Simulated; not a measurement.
Values are calculated unless marked as measured or tabulated.
Fr, 87 electrons, occupied as [Rn] 7s1. Code: a radial shooting solver on a logarithmic mesh with Libxc functionals. Model: non-relativistic Kohn-Sham, BP86, spin-polarised, spherical densities, point nucleus; open shells are filled with parallel spins first (spin-orbit coupling, left out, can overturn this in heavy ions); relativity is left out, which matters for an element this heavy.

Normalised radial functions P(r) = r R(r), r in bohr:

```
   r/bohr * 5d up, o 5d down, + 6s down (the largest magnitude, 1.12, reaches the edge; | marks zero, & curves that meet)
0.0009489                             &+
 0.001317                             &+
 0.001843                             &+
 0.002559                             &+
 0.003552                             & +
 0.004971                             & +
   0.0069                             & +
 0.009579                             & +
   0.0134                             & +
  0.01861                             |&
  0.02583                            +| &
  0.03614                          +  |  &
  0.05018                         +   |     &
  0.06965                           + |        &
  0.09747                             | +       &
   0.1353                             |    + &
   0.1878                          &  | +
   0.2628               &       +     |
   0.3649                 &     +     |
   0.5065                             |   &+
   0.7088                             |          +           &
   0.9839                             +                          &
    1.366             +               |                 &
    1.911         +                   |      &
    2.653                +            | &
    3.683                        +    &
    5.154                            +&
    7.155                             &
    9.932                             &
     13.9                             &
    19.29                             &
```

5d up: eigenvalue -64.223 eV, 2 radial nodes at r = 0.171, 0.473 bohr, <r> = 1.02 bohr, 90 % of the charge inside 1.50 bohr. 5d down: eigenvalue -64.212 eV, 2 radial nodes at r = 0.171, 0.473 bohr, <r> = 1.02 bohr, 90 % of the charge inside 1.50 bohr. 6s down: eigenvalue -22.780 eV, 5 radial nodes at r = 0.0221, 0.0819, 0.203, 0.444, 0.987 bohr, <r> = 1.98 bohr, 90 % of the charge inside 2.84 bohr.

Run time: the run behind this took 0.26 s on one thread (processor not recorded).
